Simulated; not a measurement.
Ideal-gas functions of `[SiH3][O][GaH]` radical at 400 K and 1 bar, from a frequency run at PBE0-D4/def2-TZVP.

Molar mass 117.84 g/mol, point group Cs (symmetry number 1), electronic degeneracy 2, moments of inertia 11.089, 248.804, 253.998 u Å². Harmonic wavenumbers (cm⁻¹, unscaled): 45, 95, 130, 471, 536, 725, 734, 954, 957, 984, 1025, 1747, 2195, 2214, 2217.

Use S(trans) = R[1.5 ln M + 2.5 ln T − 1.1517]; rotational temperatures θ = 24.2544 K / I; S(rot) = R[ln(√π/σ · √(T³/θAθBθC)) + 1.5]; for each mode x = 1.438777 ν̃/T, S = R[x/(eˣ − 1) − ln(1 − e⁻ˣ)] and H = RT x/(eˣ − 1); 1 cm⁻¹ = 0.0119627 kJ/mol; R = 8.31446 J/(mol·K).

By hand: the entropy, in J/(mol·K).

Translation 174.4. Rotation: θ = 2.1872, 0.0975, 0.0955 K, giving 108.1. Vibration, mode by mode: 23.46, 17.28, 14.71, 4.86, 4.04, 2.36, 2.30, 1.23, 1.22, 1.12, 1.00, 0.11, 0.03, 0.03, 0.03, in all 73.8. Electronic 5.8. Sum 362.1 J/(mol·K).

By hand: H − E and G − E in kJ/mol, counted from the electronic energy.

Zero-point energy ½ × 15029 × 0.0119627 = 89.9; thermal vibration 13.7; translation, rotation and pV give 4 RT = 13.3. H − E = 116.9 kJ/mol, and G − E = 116.9 − 400 × 362.1/1000 = -27.9 kJ/mol.

Vibration gives 20 % of the entropy, 55.5 J/(mol·K) of it from the modes under 150 cm⁻¹: soft modes count most, and the harmonic formula is weakest for them.

Wall-clock times of runs on this molecule (7 atoms): PBE0-D4/def2-TZVP relaxation, 63 s; PBE0-D4/def2-TZVP vibrational analysis, 72 s. They ran on 4 threads (processor not recorded). The program was a development build.
